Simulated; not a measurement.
Cost and result up the ladder for cis-Pd(acnac)2 (C10H16N2O2Pd) (31 atoms). Charge 0, multiplicity 1. Geometry: PBE-D4/def2-SVP.

Cartesian coordinates in Å:
```
C -1.123 -0.128 2.767
C -1.925 0.517 3.876
C -0.566 -1.408 2.965
C 0.203 -2.131 2.021
C 0.728 -3.500 2.402
C -0.357 2.309 -1.863
C -0.924 3.687 -2.134
C 0.392 1.657 -2.863
C 0.983 0.375 -2.749
C 1.763 -0.175 -3.925
N 0.496 -1.680 0.808
N 0.900 -0.382 -1.663
O -1.026 0.590 1.706
O -0.629 1.854 -0.693
Pd -0.036 0.053 0.022
H -1.995 -0.120 4.777
H -1.462 1.487 4.150
H -2.946 0.745 3.508
H -0.743 -1.888 3.936
H 0.436 -3.779 3.430
H 1.836 -3.526 2.340
H 0.338 -4.275 1.710
H 1.063 -2.326 0.246
H -0.694 4.048 -3.153
H -2.023 3.668 -1.989
H -0.518 4.405 -1.392
H 0.531 2.188 -3.813
H 1.741 0.512 -4.790
H 1.348 -1.152 -4.250
H 2.825 -0.343 -3.646
H 1.384 -1.284 -1.743
```

The program on 2 threads of AMD EPYC 7R13 on a shared host and a share (18 GiB) of an NVIDIA H100 80GB HBM3. Times are rough, and most runs start from the orbitals of an earlier one. PBE0-D4/def2-TZVP serves as the yardstick here, not as an exact answer. Differences are given only for rows in sets of like size (and for xTB, whose basis is part of the method), since another set adds its own error. Binding counts from free atoms at the same level (C triplet, N quartet, O triplet, Pd singlet, H doublet; other spins of the atoms weren't run), without zero-point energy or a counterpoise term.

In the def2 sets Pd takes a core potential; there is no spin–orbit coupling. Correlated methods freeze 14 core orbitals; core or outer-core shells of Pd are correlated, in sets that lack core-valence functions. The rows differ in basis, and correlated rows in double-zeta sets carry the largest basis error. Single mean-field runs in def2-TZVP are fitted with def2-universal-jkfit. No other spin state of charge 0 was run. Another isomer (singlet) lies 0.13 eV lower at PBE0-D4/def2-TZVP; other spin states weren't run for this one.

Correlated methods converge slowly with the basis, most of all in double-zeta sets.

```tsv
level	functions	binding energy per atom (eV)	difference from PBE0-D4/def2-TZVP (eV)	remarks
PBE0-D4/def2-TZVP	570	4.47	0.00	–
PBE0-D4/def2-SVP	307	4.54	–	–
PBE-D4/def2-SVP	307	4.67	–	–
r2SCAN-D4/def2-TZVP	570	4.48	0.00	–
MP2/def2-TZVP	570	4.36	-0.11	test for broken spin undecided
PBE-D4/def2-TZVP (with forces)	570	4.60	0.13	–
CCSD(T)/def2-SVP	307	4.25	–	test for broken spin undecided
```

Task: Estimate how long each takes.

Result: PBE0-D4/def2-SVP 2.3 s; PBE-D4/def2-SVP 2.4 s; PBE0-D4/def2-TZVP 2.8 s; r2SCAN-D4/def2-TZVP 3.5 s; PBE-D4/def2-TZVP (with forces) 3.7 s; MP2/def2-TZVP 4.5 s; CCSD(T)/def2-SVP 27 s. On shared hardware such times vary by a factor of up to 3.
